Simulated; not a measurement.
C$_{4}$H$_{7}$Br, SMILES `C/C=C(\C)Br`, relaxed with RKS PBE0-D4/def2-TZVP in the Gaussian-basis code of the program from a PBE-D4/def2-SVP geometry. The force threshold is 0.005 eV/Å; the program also tests the step.

Charge 0, multiplicity 1.

Start:

```xyz
12

C     0.260   -1.591   -0.484
C     0.426   -0.648    0.670
C     0.075    0.655    0.692
C    -0.551    1.477   -0.390
Br    0.395    1.656    2.307
H    -0.378   -2.455   -0.198
H    -0.194   -1.116   -1.374
H     1.240   -2.016   -0.789
H     0.879   -1.069    1.584
H     0.095    2.338   -0.659
H    -1.523    1.896   -0.058
H    -0.725    0.873   -1.302
```

Task: By how much does the energy fall, and how many steps does the optimiser take? (An estimate is asked.)

Result: the program gave: 0.06 eV, in 4 steps.

Task: Which bonds change most? (Estimate.)

Result: the program gave: C2–C3 from 1.349 to 1.327 Å; C3–Br5 from 1.926 to 1.908 Å; C2–H9 from 1.103 to 1.085 Å; C1–H7 from 1.106 to 1.089 Å.

Task: Give the relaxed structure. (An estimate is asked.)

Result: The calculation gave: 
```xyz
12

C     0.256   -1.576   -0.482
C     0.420   -0.638    0.665
C     0.075    0.643    0.684
C    -0.546    1.462   -0.389
Br    0.392    1.638    2.281
H    -0.371   -2.425   -0.192
H    -0.193   -1.109   -1.357
H     1.226   -1.989   -0.779
H     0.866   -1.056    1.562
H     0.094    2.309   -0.647
H    -1.504    1.870   -0.057
H    -0.716    0.871   -1.290
```

Wall-clock time of a run on this molecule (12 atoms): PBE0-D4/def2-TZVP relaxation, 26 s. It ran on 4 threads of Arm Neoverse V1. The host was shared, so the time is rough. The program was a development build.
